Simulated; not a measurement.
A set of 12 reactions (substitution), with CCSD(T)/CBS values in kJ/mol:

```tsv
reaction	ΔE
`CC(=O)I` + CH₃NH₂ → `CNC(C)=O` + HI	-49.9
`C[CH2][ZnH]` + H–F → `F[CH2][ZnH]` + CH₄	54.2
`C=C[CH2][InH2]` + H–F → `F[CH2][InH2]` + `C=C`	102.1
`SCCCS` + `BO` → `BOCCS` + CH₃SH	43.2
`N=CCC=N` + CH₃OH → `COCC=N` + `C=N`	62.4
`N/C=C\F` + HBr → `F/C=C/Br` + NH₃	11.8
`CSC(C)S` + `NO` → `CON` + `CSCS`	43.5
`BSCO` + `B[AsH2]` → `B[AsH]CO` + `BS`	0.8
`CB[CH2][AlH2]` + `BO` → `BO[CH2][AlH2]` + `BC`	156.2
`CC(F)([SiH3])[SiH3]` + NH₃ → `NC(F)([SiH3])[SiH3]` + CH₄	3.3
`C/C(F)=C\F` + `[SiH3][GeH2][SH]` → `C[S][GeH2][SiH3]` + `F/C=C/F`	38.7
`COB([SiH3])Cl` + `[OH][Al]([OH])[O][SiH3]` → `C[O][Al]([OH])[O][SiH3]` + `OB([SiH3])Cl`	11.9
```

Isolated molecules relaxed with PBE0-D4/def2-TZVP; ΔE leaves out vibrations. CCSD(T)/CBS is the MP2 limit (def2-TZVPP, def2-QZVPP) plus CCSD(T) − MP2 in def2-TZVPP, frozen cores. This one scheme is used for every species. Double bonds are as drawn, so ΔE can hold a change between cis and trans. Functionals use def2-TZVPP. B3LYP here is the variant with VWN-RPA as its local correlation; programs differ in this. Elements past krypton have def2 core potentials. For As, Br, Ge, I, In outer-core shells are correlated without core-valence functions, which leaves a few kJ/mol of doubt a bond. Scalar relativity is left out up to krypton. Each species was taken in one conformer, which may not be the lowest.

Problem. Give the mean, mean absolute and largest difference (level minus CCSD(T)/CBS, kJ/mol) for: B3LYP-D4, ωB97X-V, ωB97M-V, B2PLYP, PBE0, B3LYP, HF/def2-TZVPP, MP2/def2-TZVPP, SCS-MP2/def2-TZVPP, CCSD/def2-TZVPP, CCSD(T)/def2-TZVPP, MP2/def2-QZVPP, SCS-MP2/def2-QZVPP, CCSD/CBS(def2). (Best estimate.)

Solution. Computed: 
```
             level   mean  mean absolute  largest
          B3LYP-D4   -7.0            8.5    -25.8
           ωB97X-V   -7.4            9.1    -27.2
           ωB97M-V   -5.1            6.4    -20.7
            B2PLYP   -5.6            6.8    -21.6
              PBE0   -3.6            6.8    -16.5
             B3LYP   -9.5           12.0    -38.0
     HF/def2-TZVPP  -13.6           16.4    -52.5
    MP2/def2-TZVPP    2.9            4.8     13.0
SCS-MP2/def2-TZVPP   -2.2            2.5     -7.0
   CCSD/def2-TZVPP   -4.1            4.9    -16.0
CCSD(T)/def2-TZVPP   -2.6            3.0     -8.8
    MP2/def2-QZVPP    4.5            5.6     18.0
SCS-MP2/def2-QZVPP   -0.7            1.5      3.8
    CCSD/CBS(def2)   -1.5            2.4     -7.3
```

The largest T1 diagnostic in the set is 0.015, for `BS` (customary mark 0.02).

CCSD(T)/CBS is a level of theory with its own doubt, and the functionals carry their triple-zeta basis error, so these figures describe this set and don't rank the functionals.

Wall-clock times of runs on species here (2 to 14 atoms): PBE0-D4/def2-TZVPP single point (44 runs), 0.15 to 7 s each on 2 to 4 threads, plus one NVIDIA H100 GPU for one of the runs; wB97X-V/def2-TZVPP single point (44 runs), 0.4 to 17 s each on 2 to 4 threads, plus one NVIDIA H100 GPU for one of the runs; PBE0-D4/def2-TZVP relaxation (44 runs), 0.76 s to 1.8 min each on 2 to 4 threads, plus one NVIDIA H100 GPU for 2 of the runs; CCSD(T)/def2-TZVPP single point (42 runs), 0.25 s to 12 min each on 2 to 4 threads, plus one NVIDIA H100 GPU for 3 of the runs. They ran on various AMD EPYC, Arm Neoverse and Intel Xeon processors (where recorded). Some hosts and some GPUs were shared, so the times are rough. The program was a development build.
